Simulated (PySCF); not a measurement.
VOCl2, SMILES [Cl][V+](=[O])[Cl], charge +1, multiplicity 1. Heavy atoms are numbered as in [V+:1](=[O:2])([Cl:3])[Cl:4].

Geometry: PBE0-D3(BJ)/def2-SVP. The spin state was assumed, not searched. The isomer is the one that the SMILES or the coordinates give; other isomers of the formula were not compared.

All values below come from PySCF with PBE/def2-TZVPD.

Atomic charges (e), one atom of each kind:

| atom | meta-Löwdin | IAO |
|---|---|---|
| V1 | 1.16 | … |
| O2 | -0.13 | … |
| Cl3 | -0.01 | … |

Problem. Some entries are withheld; supply them. (Estimate from the structure and the level; the computed values follow.)

Solution. 
- V1, IAO: 1.22
- O2, IAO: -0.15
- Cl3, IAO: -0.03
